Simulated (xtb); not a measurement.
Intended: BCl, singlet, at a GFN2-xTB geometry, xtb with GFN2-xTB with ALPB(water).

Here is a job for xtb.
```
$ xtb mol.xyz --gfn 2 --chrg 0 --uhf 0 --json

# file mol.xyz
1

B    -0.00000000   -0.00000000   -1.22002676
Cl    0.00000000    0.00000000    0.35883140
```

Output, abridged:

```
   ID    Z sym.   atoms
    1    5 B      1

           -------------------------------------------------
          |                Calculation Setup                |
           -------------------------------------------------

           -------------------------------------------------
          |                 G F N 2 - x T B                 |
           -------------------------------------------------

          ...................................................
          :                      SETUP                      :
          :.................................................:
          :  # basis functions                   4          :
          :  # atomic orbitals                   4          :
          :  # shells                            2          :
          :  # electrons                         3          :
          :  max. iterations                   250          :
          :  Hamiltonian                  GFN2-xTB          :
          :  restarted?                      false          :
          :  GBSA solvation                  false          :
          :  PC potential                    false          :
          :  electronic temp.          300.0000000     K    :
          :  accuracy                    1.0000000          :
          :  -> integral cutoff          0.2500000E+02      :
          :  -> integral neglect         0.1000000E-07      :
          :  -> SCF convergence          0.1000000E-05 Eh   :
          :  -> wf. convergence          0.1000000E-03 e    :
          :  Broyden damping             0.4000000          :
          :  net charge                          0          :
          :  unpaired electrons                  0          :
          ...................................................

 iter      E             dE          RMSdq      gap      omega  full diag
   1     -0.9524366 -0.952437E+00  0.131E-08    0.00       0.0  T
   2     -0.9524366  0.421885E-14  0.133E-08    0.00       0.0  T
   3     -0.9524366 -0.444089E-15  0.136E-08    0.00       0.0  T

   *** convergence criteria satisfied after 3 iterations ***

         :::::::::::::::::::::::::::::::::::::::::::::::::::::
         ::                     SUMMARY                     ::
         :::::::::::::::::::::::::::::::::::::::::::::::::::::
         :: total energy              -0.952436614164 Eh    ::
         :: gradient norm              0.000000000000 Eh/a0 ::
         :: HOMO-LUMO gap              0.000000000043 eV    ::
[...]
         :: total charge               0.000000000000 e     ::
         :::::::::::::::::::::::::::::::::::::::::::::::::::::

           -------------------------------------------------
          |                Property Printout                |
           -------------------------------------------------

    * Orbital Energies and Occupations

         #    Occupation            Energy/Eh            Energy/eV
      -------------------------------------------------------------
         1        2.0000           -0.3389896              -9.2244
         2        0.3333           -0.2726433              -7.4190 (HOMO)
         3        0.3333           -0.2726433              -7.4190 (LUMO)
         4        0.3333           -0.2726433              -7.4190
      -------------------------------------------------------------
                  HL-Gap            0.0000000 Eh            0.0000 eV
             Fermi-level           -0.2897902 Eh           -7.8856 eV

     #   Z          covCN         q      C6AA      α(0)
     1   5 B        0.000     0.000   108.208    22.098

 Mol. C6AA /au·bohr⁶  :        108.208418
 Mol. C8AA /au·bohr⁸  :       4311.715477
 Mol. α(0) /au        :         22.097810

Wiberg/Mayer (AO) data.
largest (>0.10) Wiberg bond orders for each atom

 ---------------------------------------------------------------------------
     #   Z sym  total        # sym  WBO       # sym  WBO       # sym  WBO
 ---------------------------------------------------------------------------
     1   5 B    0.000
 ---------------------------------------------------------------------------

molecular dipole:
                 x           y           z       tot (Debye)
 q only:        0.000       0.000      -0.000
   full:       -0.000       0.000      -0.000       0.000
molecular quadrupole (traceless):
                xx          xy          yy          xz          yz          zz
 q only:       -0.000       0.000      -0.000       0.000       0.000       0.000
  q+dip:       -0.000       0.000      -0.000       0.000      -0.000       0.000
   full:       -0.000      -0.000      -0.000       0.000      -0.000       0.000

           -------------------------------------------------
          | TOTAL ENERGY               -0.952436614164 Eh   |
          | GRADIENT NORM               0.000000000000 Eh/α |
          | HOMO-LUMO GAP               0.000000000043 eV   |
           -------------------------------------------------

normal termination of xtb
```

**Question.** What went wrong, and how is it mended?

**Answer.** The first line of the XYZ file counts one atom too few, so xtb computes a lone B atom. The command also omits `--alpb water`, so the run is in the gas phase; this matters far less for the energy (the solvation term of BCl is -0.0016 Eh). The run ends without an error, but with the wrong result: -0.95244 Eh against -5.70541 Eh for the correct input (4.75 Eh). Signs: gap 0.00 eV in place of 2.89 eV; gradient norm 0.000 Eh/bohr in place of 0.002 Eh/bohr. Mend: give the true count and add `--alpb water`.
```diff
-$ xtb mol.xyz --gfn 2 --chrg 0 --uhf 0 --json
+$ xtb mol.xyz --gfn 2 --chrg 0 --uhf 0 --alpb water --json
 # file mol.xyz
-1
+2
```
